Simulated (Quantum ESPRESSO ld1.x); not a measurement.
Results of a calculation; reference values are marked as such.
All-electron atom: At I in [Hg] 6p3 5f2 (not the ground configuration). Code: ld1.x of Quantum ESPRESSO 7.5. Model: Dirac Kohn-Sham, rPW86 exchange with PBE correlation, spin-unpolarised, spherical densities, point nucleus; open shells fill j = l - 1/2 first.

Normalised radial functions P(r) = r R(r) (large component), r in bohr:

r,6s1/2,7s1/2
0.0009931,0.0432,0.0168
0.001412,0.0545,0.0212
0.001992,0.0671,0.0260
0.002832,0.0806,0.0313
0.003995,0.0923,0.0358
0.005636,0.0988,0.0384
0.008013,0.0938,0.0364
0.0113,0.0696,0.0270
0.01607,0.0181,0.0070
0.02267,-0.0558,-0.0217
0.03224,-0.1298,-0.0504
0.04547,-0.1464,-0.0568
0.06466,-0.0489,-0.0189
0.0912,0.1300,0.0505
0.1297,0.2093,0.0811
0.1829,0.0049,0.0015
0.2601,-0.2834,-0.1101
0.3669,-0.1499,-0.0561
0.5175,0.3256,0.1283
0.7359,0.3818,0.1385
1.038,-0.2334,-0.1121
1.476,-0.8066,-0.2843
2.082,-0.7656,-0.0877
2.96,-0.3687,0.3266
4.176,-0.0906,0.5324
5.938,-0.0091,0.4025
8.376,-0.0003,0.1632
11.91,0.0000,0.0293
16.8,0.0000,0.0020
23.89,0.0000,0.0000
33.7,0.0000,0.0000

6s1/2: eigenvalue -29.781 eV, 5 radial nodes at r = 0.0176, 0.0715, 0.184, 0.411, 0.931 bohr, <r> = 1.90 bohr, 90 % of the charge inside 2.73 bohr. 7s1/2 (empty): eigenvalue -5.406 eV, 6 radial nodes at r = 0.0176, 0.0715, 0.184, 0.409, 0.908, 2.25 bohr, <r> = 4.81 bohr, 90 % of the charge inside 6.96 bohr.

The calculation behind this needed 2.5 s (wall time) on one thread (processor not recorded).
